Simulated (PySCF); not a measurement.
Al2Br4F2, neutral, multiplicity 1. Atoms are numbered in the order given.

```xyz
8

Al     0.0000     0.0000     1.4113
Al     0.0000     0.0000    -1.4113
F     -1.1719     0.0000     0.0000
Br     0.0000     1.9855     2.4370
Br     0.0000    -1.9855     2.4370
F      1.1719     0.0000     0.0000
Br     0.0000     1.9855    -2.4370
Br     0.0000    -1.9855    -2.4370
```

Geometry optimised at B3LYP-D3(BJ)/def2-SVP. The isomer is the one that the SMILES or the coordinates give; other isomers of the formula were not compared.

Method: ωB97X/def2-SVP (PySCF).

Symmetry labels are those of the subgroup D2h that the program uses (full group D2h).

Computed valence orbital energies around the gap with their symmetry:
| orbital | symmetry | energy (eV) |
|---|---|---|
| HOMO−7 | Ag | -11.88 |
| HOMO−6 | B3u | -11.78 |
| HOMO−5 | B2g | -11.64 |
| HOMO−4 | B1u | -11.60 |
| HOMO−3 | Au | -11.37 |
| HOMO−2 | B1g | -11.33 |
| HOMO−1 | B2u | -11.24 |
| HOMO | B3g | -11.10 |
| LUMO | Ag | 0.99 |
| LUMO+1 | B3u | 1.81 |
| LUMO+2 | B1u | 2.03 |
| LUMO+3 | B2g | 2.74 |
